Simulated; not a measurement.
A set of 12 reactions (ligand exchange), with CCSD(T)/CBS values in kJ/mol:

| reaction | ΔE |
| --- | --- |
| `[GeH3][C]#[C][GeH3]` + `BC(=C)O` → `BC(=C)[O][GeH3]` + `C#[C][GeH3]` | 0.8 |
| `BSC(F)[SiH3]` + `[SiH3]N[SiH2]Cl` → `BN([SiH3])[SiH2]Cl` + `FC([SiH3])S` | -26.0 |
| `[SiH3]O[Si]O[SiH3]` + `[SH][AlH][SH]` → `[SiH3][S][AlH][SH]` + `O[Si]O[SiH3]` | 32.5 |
| `OC(F)O[SiH2]F` + `[SiH3]S` → `F[SiH2]S[SiH3]` + `OC(O)F` | 38.7 |
| `[NH2][GeH2][CH2]O` + `N[SiH2]S` → `N[SiH2][S][GeH2][NH2]` + CH₃OH | -83.4 |
| `BSC(F)[SiH3]` + `OCCO` → `BOCCO` + `FC([SiH3])S` | -45.4 |
| `OCC[SiH2]Cl` + `[OH][GeH3]` → `Cl[SiH2][O][GeH3]` + `CCO` | -123.7 |
| `O[SiH2][Al]([OH])[OH]` + `O[SiH](Cl)Cl` → `O[SiH2]O[SiH](Cl)Cl` + `[OH][AlH][OH]` | -136.3 |
| `CO[SiH2]S[SiH2]OC` + `S[SiH2]Cl` → `CO[SiH2]S[SiH2]Cl` + `CO[SiH2]S` | 0.7 |
| `BC(=C)[SiH2][SiH3]` + `N=C=N` → `BN=C=N` + `C=C[SiH2][SiH3]` | -90.3 |
| `[CH3][AlH][BH]N` + `OCF` → `NBOCF` + `[CH3][AlH2]` | -145.8 |
| `OB[SiH2][AlH2]` + `[SiH3]S` → `OBS[SiH3]` + `[AlH2][SiH3]` | -84.7 |

Isolated molecules relaxed with PBE0-D4/def2-TZVP; ΔE leaves out vibrations. CBS: MP2 limit from def2 TZ/QZ plus the TZ coupled-cluster correction, frozen cores. This one scheme is used for every species. Functionals use def2-TZVPP. B3LYP here is the variant with VWN-RPA as its local correlation; programs differ in this. For Ge outer-core shells are correlated without core-valence functions, which leaves a few kJ/mol of doubt a bond. Scalar relativity is left out up to krypton. One conformer a species, not always the lowest.

Q: Give the mean, mean absolute and largest difference (level minus CCSD(T)/CBS, kJ/mol) for: PBE-D4, r2SCAN-D4, ωB97X-V, B2PLYP, PBE, r2SCAN, B3LYP, HF/def2-TZVPP, MP2/def2-TZVPP, SCS-MP2/def2-TZVPP, CCSD(T)/def2-TZVPP, HF/def2-QZVPP, SCS-MP2/def2-QZVPP, CCSD/CBS(def2). (Estimate.)

A: The calculation gave: 
| level | mean | mean absolute | largest |
| --- | --- | --- | --- |
| PBE-D4 | 3.8 | 9.5 | 29.2 |
| r2SCAN-D4 | 0.0 | 3.4 | -7.5 |
| ωB97X-V | 0.1 | 1.5 | 4.0 |
| B2PLYP | -0.7 | 3.5 | -8.9 |
| PBE | 5.4 | 10.7 | 33.1 |
| r2SCAN | 0.3 | 3.3 | -8.6 |
| B3LYP | 1.0 | 5.7 | -15.0 |
| HF/def2-TZVPP | -4.8 | 12.2 | 26.1 |
| MP2/def2-TZVPP | -2.5 | 3.0 | -8.1 |
| SCS-MP2/def2-TZVPP | -2.3 | 4.4 | -10.1 |
| CCSD(T)/def2-TZVPP | 0.3 | 1.1 | 3.6 |
| HF/def2-QZVPP | -5.2 | 13.3 | 28.7 |
| SCS-MP2/def2-QZVPP | -2.6 | 4.2 | -10.9 |
| CCSD/CBS(def2) | -0.2 | 1.9 | 4.5 |

The largest T1 diagnostic in the set is 0.017, for `N=C=N` (customary mark 0.02).

CCSD(T)/CBS is a level of theory with its own doubt, and the functionals carry their triple-zeta basis error, so these figures describe this set and don't rank the functionals.

Wall-clock times of runs on species here (5 to 17 atoms): PBE-D4/def2-TZVPP single point (45 runs), 0.4 to 13 s each on 2 to 4 threads, plus one NVIDIA H100 GPU for 4 of the runs; wB97X-V/def2-TZVPP single point (45 runs), 1 to 32 s each on 2 to 4 threads, plus one NVIDIA H100 GPU for 4 of the runs; CCSD(T)/def2-QZVPP single point (12 runs), 3.9 s to 6.2 min each on 2 to 4 threads, plus one NVIDIA H100 GPU for 7 of the runs; PBE0-D4/def2-TZVP vibrational analysis (32 runs), 10 s to 8.5 min each on 2 to 4 threads, plus one NVIDIA H100 GPU for one of the runs. They ran on various AMD EPYC, Arm Neoverse and Intel Xeon processors (where recorded). Some hosts and some GPUs were shared with other jobs. The program was a development build.
